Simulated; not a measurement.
The numbers below are computed, except where a source is named.
Question: Isoelectronic series with 39 electrons, each ion in its NIST ground configuration. Level of theory: Dirac Kohn-Sham, BLYP, spin-unpolarised, spherical densities, finite nucleus; open shells are shared between the two j in proportion to 2j + 1; Fermi nuclear charge, rms radius of each element as measured or else 0.836 A^(1/3) + 0.57 fm (a radial shooting solver on a logarithmic mesh with Libxc functionals). Total energies (hartree) and mean radii <r> (bohr):

| ion | configuration | E (hartree) | 4d5/2 | 4d3/2 | 4p3/2 |
|---|---|---|---|---|---|
| Rf65+ | [Kr] 4d3 | -35117.7037 | 0.2605 | 0.2529 | 0.2663 |
| Db66+ | [Kr] 4d3 | -35975.2639 | 0.2572 | 0.2494 | 0.2629 |
| Sg67+ | [Kr] 4d3 | -36849.2049 | 0.2539 | 0.2461 | 0.2596 |
| Bh68+ | [Kr] 4d3 | -37739.9841 | 0.2507 | 0.2429 | 0.2563 |
| Mt70+ | [Kr] 4d3 | -39573.2635 | 0.2446 | 0.2366 | 0.2500 |
| Ds71+ | [Kr] 4d3 | -40516.8395 | 0.2416 | 0.2336 | 0.2469 |

Estimate the row of Hs69+ ([Kr] 4d3).

Answer: E (hartree) -38648.3640; 4d5/2 0.2476; 4d3/2 0.2397; 4p3/2 0.2531.

Cost: 7 timed runs behind this needed 0.11 s of wall time each, on one thread (processor not recorded).
